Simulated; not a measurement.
Results of a calculation; reference values are marked as such.
Db4+, 101 electrons, occupied as [Rn] 5f14 6d1.

Level of theory: scalar-relativistic Kohn-Sham, PW91, spin-unpolarised, spherical densities, finite nucleus; Fermi nuclear charge, rms radius 5.96 fm (estimated from 0.836 A^(1/3) + 0.57 fm) (a radial shooting solver on a logarithmic mesh with Libxc functionals).

Energy parts (eV):
part                       energy
total                 -1073435.18
kinetic                1351043.08
electron-nucleus      -2794457.64
Hartree                 386438.95
exchange-correlation    -16459.58

Orbitals (lengths in bohr, moments of r in powers of bohr; r(90%) holds 90 % of the orbital's charge):
orbital  occ.  eigenvalue (eV)  r(90%)      <r^2>
1s          2        -161679.2  0.0208  0.0001756
2s          2        -31941.56  0.0730   0.002575
2p          6        -25045.51  0.0743   0.002515
3s          2        -8424.955   0.177    0.01660
3p          6        -6564.713   0.192    0.01900
3d         10        -5274.037   0.181    0.01606
4s          2        -2338.964   0.368    0.07467
4p          6        -1735.028   0.408    0.09123
4d         10        -1243.129   0.431    0.09841
4f         14        -762.1077   0.428    0.09104
5s          2        -590.7916   0.725     0.2970
5p          6        -394.0224   0.836     0.3898
5d         10        -221.2089   0.976     0.5162
5f         14         -63.3346    1.38     0.9429
6s          2        -123.6203    1.56      1.364
6p          6         -76.0235    1.98      2.139
6d          1         -38.2040    2.88      4.338
6f          0         -16.8854    5.20      14.54
7s          0         -37.9164    3.55      7.054
7p          0         -27.5240    4.40      11.00

The highest occupied level is 6d at -38.204 eV. The electron density at the nucleus is 2.137e+07 e/bohr^3 (large components only). Summed over all electrons, <r^2> = 44.48 bohr^2, which gives a Langevin (diamagnetic) susceptibility term of -35.2 x 10^-6 cm^3/mol. For comparison, the ionisation energy in NIST's Atomic Spectra Database is 43 eV (theoretical). In exact Kohn-Sham theory the highest level is minus the ionisation energy, but local and semilocal functionals leave it too shallow, through self-interaction and a potential that decays too fast; potentials with the right tail come closer. The density falls to 0.001 e/bohr^3 at r = 3.26 bohr.

Beside tabulated values, note that spin-unpolarised runs miss the spin-polarisation part of the exchange energy of open shells, and scalar-relativistic runs lack spin-orbit coupling.

The calculation behind this took 0.28 s on one thread of Arm Neoverse N1. The host was shared, so the time is rough.
